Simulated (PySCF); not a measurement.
Species: C₄H₁₀FSe (charge +1).
Structure used (PBE0-D3(BJ)/def2-SVP), in Å, numbered top down from 1:
```xyz
16
C4H10FSe angstrom
C     -1.0770    1.5192    0.0182
Se    -0.4450   -0.1695   -0.6668
C     -1.7563   -1.3528    0.1105
C      1.0362   -0.5102    0.5632
C      2.2815    0.2104    0.0970
F      1.9831    1.5333   -0.1066
H     -1.9804    1.7828   -0.5482
H     -1.2913    1.4255    1.0907
H     -0.2754    2.2452   -0.1655
H     -1.4552   -2.3825   -0.1248
H     -2.7201   -1.1316   -0.3681
H     -1.8096   -1.1915    1.1951
H      1.1812   -1.6015    0.5674
H      0.7041   -0.1837    1.5603
H      2.6682   -0.2134   -0.8438
H      3.0611    0.1235    0.8714
```

Theory: PySCF 2.14.0, density-fitted response routines, TDDFT CAM-B3LYP/def2-SVPD, vertical, gas phase, core orbitals frozen in the response. Relativistic effects, spin–orbit coupling among them, are left out although an element past zinc is present.

Frontier orbitals with the atoms that hold most of them (Löwdin shares over 4%, at most four atoms; ? is withheld):

```
orbital  ε (eV)                            atoms
 HOMO-3  -16.81  C1 26%, Se2 21%, C4 13%, C3 11%
 HOMO-2  -16.00   F6 43%, C5 19%, C4 14%, H15 9%
 HOMO-1  -15.70                                ?
   HOMO  -15.10    Se2 46%, C4 12%, C1 7%, C3 7%
   LUMO   -3.97                                ?
 LUMO+1   -3.84   Se2 52%, C1 14%, C3 12%, C4 4%
 LUMO+2   -3.13  Se2 29%, C3 16%, C4 10%, C1 10%
```

(1) Which atoms hold the LUMO, and with what shares?

(2) Which atoms hold the HOMO-1, and with what shares?

(3) How does S1 compare with the orbital gap of 11.12 eV?

(4) Give energy, strength and leading configuration of S1, S2, S3 and S7, and follow the Löwdin shares of the leading atoms from the occupied to the empty orbital.

## Answers

(1) Se2 (bonded to 3 C) 50%; C4 (bonded to C, Se and 2 H) 19%; C3 (bonded to Se and 3 H) 8%; C1 (bonded to Se and 3 H) 6%. By element: selenium 50%, carbon 33% or more.

(2) F6 (bonded to C) 29%; C5 (bonded to C, F and 2 H) 20%; Se2 (bonded to 3 C) 14%; H16 (bonded to C) 11%.

(3) S1 is at 7.63 eV (f = 0.094), 3.49 eV below the gap, made of HOMO→LUMO (72%), HOMO→LUMO+1 (13%), HOMO-1→LUMO (8%). 

(4) 
- S1 (7.63 eV, f 0.094), HOMO→LUMO (72%): Se2 46% → 50%, C4 12% → 19%
- S2 (7.69 eV, f 0.063), HOMO→LUMO+1 (78%): Se2 46% → 52%, C4 12% → 4%, C1 7% → 14%
- S3 (8.54 eV, f 0.058), HOMO-1→LUMO (76%): F6 29% → at most 7%, C5 20% → at most 7%, Se2 14% → 50%, C4 at most 12% → 19%
- S7 (9.11 eV, f 0.0048), HOMO-2→LUMO+1 (76%): F6 43% → at most 5%, C5 19% → at most 5%, Se2 at most 10% → 52%, C1 at most 10% → 14%

Rough CPU time on one thread of a shared machine: about 7 min.

One conformer stands for the species.

Timing: the TDDFT CAM-B3LYP/def2-SVPD run behind this (16 atoms in its input) took 7.1 min (wall time) on one thread (processor not recorded).
